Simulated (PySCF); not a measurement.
# `CC(=O)C#CC=C(C)C`, C$_{8}$H$_{10}$O

Geometry (Å), atoms numbered from 1 in this order:
```xyz
19

C     1.7079    3.6709   -0.4640
C     0.6871    2.7562   -1.1010
O     0.0077    3.0677   -2.0541
C     0.5891    1.4818   -0.4637
C     0.4614    0.3835    0.0296
C     0.3451   -0.8759    0.6329
C    -0.5955   -1.7718    0.2995
C    -1.6215   -1.5062   -0.7526
C    -0.6846   -3.0988    0.9786
H     2.6609    3.1561   -0.3621
H     1.8289    4.5681   -1.0656
H     1.3647    3.9456    0.5325
H     1.0688   -1.0972    1.4078
H    -1.4274   -0.5671   -1.2635
H    -2.6131   -1.4602   -0.3012
H    -1.6318   -2.3155   -1.4819
H    -0.5962   -3.9016    0.2466
H     0.0943   -3.2196    1.7274
H    -1.6554   -3.2068    1.4627
```

Computed with GIAO PBE0/pcSseg-1 magnetisability, rotational g tensor and spin-rotation constants, non-relativistic, gas phase (PySCF). Geometry: GFN2-xTB.

Question: What are the magnetisability and the molar susceptibility?

Answer: Isotropic -1253 × 10⁻³⁰ J/T², or -75.5 × 10⁻⁶ cm³/mol; principal values -1433, -1264, -1062 × 10⁻³⁰ J/T², anisotropy 322 × 10⁻³⁰ J/T² (root of half the summed squared differences of the principal values). The susceptibility is in cgs units.

Question: Split it along the inertial axes a, b, c into diamagnetic and paramagnetic parts about the centre of mass, with the quadrupole moment.

Answer: 
| axis | χ (10⁻⁶ cm³/mol) | diamagnetic (10⁻⁶ cm³/mol) | paramagnetic (10⁻⁶ cm³/mol) | summed x² of all electrons (Å²) | quadrupole Θ (D Å) |
| --- | --- | --- | --- | --- | --- |
| a | -75.5 | -385.4 | 310.0 | 468.2 | +7.58 |
| b | -64.6 | -2055.5 | 1990.8 | 74.5 | -4.01 |
| c | -86.3 | -2302.2 | 2215.9 | 16.3 | -3.56 |

Anisotropies 2χaa − χbb − χcc = 0.0 and 2χbb − χaa − χcc = +32.5 × 10⁻⁶ cm³/mol. Θ is traceless in Buckingham's convention.

Question: And the rotational g tensor?

Answer: 
```
axis  rotational constant (GHz)        g  nuclear part  electronic part
   a                     4.6340  -0.0481        0.6266          -0.6748
   b                     0.6246  -0.0077        0.5765          -0.5841
   c                     0.5565  -0.0012        0.5781          -0.5794
```
Asymmetric top; isotopes 12C, 1H, 16O; no vibrational averaging.

The PySCF run behind this (19 atoms in its input) took 74 s of wall time on one thread of AMD EPYC 7R43, with a peak memory of 0.94 GiB. The host was shared with other jobs, which can slow a run.
